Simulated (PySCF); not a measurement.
Structure problem from calculated spectra and properties.

Elements present: Br, C and H. Monoisotopic mass: 162.0044 u.

| Property | Result |
| --- | --- |
| Dipole | 2.35 D [wB97X-D/def2-SVPD] |
| NMR, other nuclei | isotropic shieldings of nuclei other than C and H, by class: 2225 (1 Br) ppm [GIAO PBE0/pcSseg-1] |
| UV, strongest line | among the 10 lowest singlet transitions: S9 at 8.49 eV (146 nm, f = 0.324) [TDDFT wB97X-D/def2-SVPD] |
| 13C NMR | chemical shifts (computed TMS as zero) by class: 63.2 (1 C), 37.4 (2 C), 28.2 (1 C), 22.2 (2 C) ppm [GIAO PBE0/pcSseg-1] |
| Rotational structure | rotational constants A, B, C: 3.097, 1.169, 1.068 GHz [PBE0-D3(BJ)/def2-SVP] |
| Valence photoelectron | vertical ionisation energy: 9.91 eV [ΔSCF wB97X-D/def2-SVPD] |
| Couplings | largest of the computed one-bond spin–spin couplings (means over like bonds): 13C–1H +160.8, 13C–1H +140.0 (×2), 13C–1H +135.0, 13C–1H +134.8 (×2), 13C–1H +132.7 (×2), 13C–1H +128.0, 13C–1H +126.6 (×2), 13C–13C +36.1 (×2) Hz [B3LYP/pcJ-1 (pcSseg-1 on Br), spin–dipole term left out] |
| UV, first state | lowest singlet excitation: 6.13 eV (202 nm, f = 0.001) [TDDFT wB97X-D/def2-SVPD] |
| 1H NMR | chemical shifts (computed TMS as zero) by class: 4.37 (1 H), 2.01 (2 H), 1.89 (2 H), 1.62 (1 H), 1.57 (2 H), 1.30 (2 H), 1.08 (1 H) ppm [GIAO PBE0/pcSseg-1] |
| Triplet | lowest triplet excitation (Tamm–Dancoff): 5.56 eV [TDA wB97X-D/def2-SVPD] |

Electronic properties: PySCF, gas phase, density fitting. Levels stand in brackets. One conformer (not necessarily the lowest) at the PBE0-D3(BJ)/def2-SVP geometry, without solvent, vibrations or thermal averaging. The calculation is non-relativistic and has no spin–orbit coupling, an omission that weighs most on bromine. NMR classes are plain means over equivalent atoms (diastereotopic ones count apart unless rotation or inversion swaps them), as if these changed places fast.

Question: Which formula fits the mass and the elements?

Answer: C6H11Br (calculated 162.0044). No other formula that holds each of these elements comes within 0.0003 u with a fitting electron parity and a possible valence count.

Question: Propose a structure and show how it fits.

Answer: Numbering: `[Br:1][CH:2]1[CH2:3][CH2:4][CH2:5][CH2:6][CH2:7]1`. Its formula, C6H11Br, gives 1 degree of unsaturation: 1 ring and 0 π bonds in the structure found. 6 carbons fall into 4 classes; from least to most shielded: sp3 C–Br carbon [C2] (63.2 ppm), ring CH2 carbon [C3/C7] (37.4 ppm, 2 C), ring CH2 carbon [C5] (28.2 ppm), ring CH2 carbon [C4/C6] (22.2 ppm, 2 C). Hydrogen classes from least to most shielded: 1 H on an sp3 C–Br carbon, C2 (4.37 ppm), 2 H on 2 ring CH2 carbons, C4/C6 (2.01 ppm), 2 H on 2 ring CH2 carbons, C3/C7 (1.89 ppm), 1 H on a ring CH2 carbon, C5 (1.62 ppm), 2 H on 2 ring CH2 carbons, C3/C7 (1.57 ppm), 2 H on 2 ring CH2 carbons, C4/C6 (1.30 ppm), 1 H on a ring CH2 carbon, C5 (1.08 ppm). The other shieldings belong to: 2225 ppm, alkyl bromine [Br1]. The couplings run between: +160.8 Hz, sp3 C–Br carbon [C2] and its hydrogen; +140.0 Hz, ring CH2 carbon [C3] and its hydrogen (with 1 like pair); +135.0 Hz, ring CH2 carbon [C5] and its hydrogen; +134.8 Hz, ring CH2 carbon [C4] and its hydrogen (with 1 like pair); +132.7 Hz, ring CH2 carbon [C4] and its hydrogen (with 1 like pair); +128.0 Hz, ring CH2 carbon [C5] and its hydrogen; +126.6 Hz, ring CH2 carbon [C3] and its hydrogen (with 1 like pair); +36.1 Hz, ring CH2 carbon [C3] and ring CH2 carbon [C4] (with 1 like pair). The first electron is taken from the HOMO, whose largest Löwdin shares are 0.75 on the alkyl bromine and 0.09 on the sp3 C–Br carbon. The optimised geometry has point group Cs and is an asymmetric top. Structure: `C1CC(CCC1)Br`. The assignments are read from this structure; whether some other isomer fits the data as well wasn't checked. NMR values of atoms bound to Br lack the spin–orbit term that these neighbours bring.

Timing: 4 timed runs behind this (inputs of 18 atoms) needed 26 s to 2.6 min of wall time each, on one thread (processor not recorded). Among them: PBE0/pcSseg-1 NMR shielding, 26 s; PBE0-D3(BJ)/def2-SVP geometry optimisation, 50 s; TDDFT wB97X-D/def2-SVPD, 2.6 min. This isn't a like-for-like benchmark.
